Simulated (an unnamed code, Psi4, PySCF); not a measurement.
tert-butanol (C₄H₁₀O), singlet, at a GFN2-xTB geometry. Base run: BHANDHLYP/STO-3G in PySCF.

The PySCF input:
```python
from pyscf import gto, scf, dft

mol = gto.Mole()
mol.atom = '''
    C    -0.09595435   -1.37900221   -0.63235794
    C    -0.00858858    0.00214056    0.02848589
    C    -0.50866758    1.07957765   -0.94154145
    C     1.42871705    0.29720240    0.45618667
    O    -0.78289461    0.02189772    1.21917324
    H     0.54676794   -1.42221073   -1.50718596
    H     0.21686821   -2.14623198    0.07195239
    H    -1.11835375   -1.59064795   -0.94283205
    H    -0.48794541    2.05242328   -0.45605771
    H     0.12084258    1.11507526   -1.82626732
    H    -1.53138047    0.86979942   -1.25225042
    H     2.08967227    0.29979049   -0.40550846
    H     1.76209921   -0.45800822    1.16245756
    H     1.47267483    1.26612584    0.94563571
    H    -1.70112776   -0.16080754    0.99203142
'''
mol.basis = 'sto-3g'
mol.verbose = 4
mol.build()

mf = dft.RKS(mol)
mf.xc = 'bhandhlyp'
mf.kernel()
```

The same geometry, method and basis name were run in the unnamed code and Psi4 and PySCF, at each program's defaults and at the settings that a row names. The base is PySCF at its defaults. Differences at the defaults can come from grids, fitting, cores and function types together.

```csv
code and settings,ΔE vs base (µEh),basis functions,E (Eh),SCF cycles,dipole (D)
"PySCF, defaults (exact integrals, its default grid, spherical functions)",0.0,35,-230.60918,8,1.34
"Psi4, defaults (density fitting with its default set, its default grid, spherical functions)",-1118,35,-230.61030,7,1.34
"unnamed code, defaults (factorised integrals, its default grid, spherical functions)",23.9,35,-230.60916,-,-
"PySCF, density fitting with def2-universal-jkfit",-1129,35,-230.61031,8,1.34
"PySCF, fine grid",10.9,35,-230.60917,8,1.34
"Psi4, exact integrals, spherical functions, fine grid",10.1,35,-230.60917,10,1.34
"unnamed code, high accuracy",10.1,35,-230.60917,-,-
```
